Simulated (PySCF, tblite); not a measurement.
Methyl cyclopropanecarboxylate, C5H8O2.
Cartesian coordinates in Å at the GFN2-xTB level; atoms count from 1:
```xyz
15
C5H8O2 angstrom
C      2.7704    0.0492    0.0618
O      1.4964   -0.5149    0.3383
C      0.4356    0.1881   -0.0944
O      0.5282    1.2349   -0.6833
C     -0.8302   -0.4985    0.2527
C     -1.9837   -0.3668   -0.7119
C     -2.0253    0.3633    0.5808
H      2.8610    1.0311    0.5312
H      3.5034   -0.6397    0.4732
H      2.9093    0.1612   -1.0156
H     -0.6927   -1.4300    0.7834
H     -2.6180   -1.2283   -0.8507
H     -1.8004    0.2076   -1.6070
H     -2.6889    0.0199    1.3591
H     -1.8697    1.4309    0.5604
```

Theory: wB97X-D/def2-SVPD in PySCF (dipole) on a GFN2-xTB geometry, gas phase.

Masses are those of the commonest isotopes; rigid-rotor values at the optimised geometry. The values belong to one conformer with, in the numbering `[CH3:1][O:2][C:3](=[O:4])[CH:5]1[CH2:6][CH2:7]1`, C1–O2–C3–O4 0°, O2–C3–C5–C6 -146°.

(1) What are A, B and C (MHz)?

(2) Classify the top.

(3) What does the inertial defect say?

(4) Which types of transition are allowed, and where do some lines up to J = 3 fall?

(5) Estimate the classical rotational partition function at 25 K, 50 K and 500 K.

Answers

(1) Ia = 69.42, Ib = 309.92, Ic = 336.95 u·Å²; 505379 MHz·u·Å²/I gives A = 7280, B = 1631, C = 1500 MHz.

(2) A near-prolate asymmetric top; Ray's κ = -0.955.

(3) Not planar: Δ = Ic − Ia − Ib = -42.39 u·Å². For a rigid frame Δ = −2 Σ m c², so Σ m c² = 21.20 u·Å² lies off the ab plane: 7.96 from hydrogen and 13.24 from heavier atoms. The atom farthest from that plane is 1.27 Å away.

(4) The dipole components are |μa| = 0.03 D, |μb| = 1.73 D, |μc| = 0.00 D; the mirror of this Cs structure is the ab plane, so μc vanishes by symmetry and there are no c-type lines. Intensities carry the squares of the components, which stand as 0.00 : 1.00 (a : b). Some lines, for components of 0.1 D or more:

```json
{"type": "b", "branch": "R", "J(Ka,Kc)": "3(0,3) ← 2(1,2)", "MHz": "3862", "lower level (cm⁻¹)": "0.497"}
{"type": "b", "branch": "Q", "J(Ka,Kc)": "1(1,0) ← 1(0,1)", "MHz": "5780", "lower level (cm⁻¹)": "0.104"}
{"type": "b", "branch": "Q", "J(Ka,Kc)": "2(1,1) ← 2(0,2)", "MHz": "5913", "lower level (cm⁻¹)": "0.313"}
{"type": "b", "branch": "Q", "J(Ka,Kc)": "3(1,2) ← 3(0,3)", "MHz": "6117", "lower level (cm⁻¹)": "0.626"}
{"type": "b", "branch": "Q", "J(Ka,Kc)": "2(2,0) ← 2(1,1)", "MHz": "16950", "lower level (cm⁻¹)": "0.510"}
{"type": "b", "branch": "R", "J(Ka,Kc)": "2(2,1) ← 1(1,0)", "MHz": "23340", "lower level (cm⁻¹)": "0.297"}
{"type": "b", "branch": "R", "J(Ka,Kc)": "2(2,0) ← 1(1,1)", "MHz": "23473", "lower level (cm⁻¹)": "0.293"}
{"type": "b", "branch": "R", "J(Ka,Kc)": "3(2,2) ← 2(1,1)", "MHz": "26340", "lower level (cm⁻¹)": "0.510"}
{"type": "b", "branch": "R", "J(Ka,Kc)": "3(2,1) ← 2(1,2)", "MHz": "26744", "lower level (cm⁻¹)": "0.497"}
{"type": "b", "branch": "Q", "J(Ka,Kc)": "3(3,0) ← 3(2,1)", "MHz": "28564", "lower level (cm⁻¹)": "1.389"}
{"type": "b", "branch": "R", "J(Ka,Kc)": "3(3,0) ← 2(2,1)", "MHz": "37967", "lower level (cm⁻¹)": "1.076"}
```

(5) Point group Cs, symmetry number σ = 1; q = (√π/σ)·√((kT/h)³/(ABC)), k/h = 20836.6 MHz/K: 4990 at 25 K, 14100 at 50 K, 447000 at 500 K.

Its GFN2-xTB frequencies are all real (lowest 54 cm⁻¹). No vibrational averaging or centrifugal distortion is included, and the geometry carries the error of its method. A rigid rotor knows nothing of internal rotation, which can split or shift real lines.

Run time: one of the runs behind this, the TDDFT wB97X-D/def2-SVPD run (15 atoms in its input), took 38 s of wall time on one thread of Arm Neoverse V2, with a peak memory of 0.86 GiB. The host was shared with other jobs, which can slow a run.
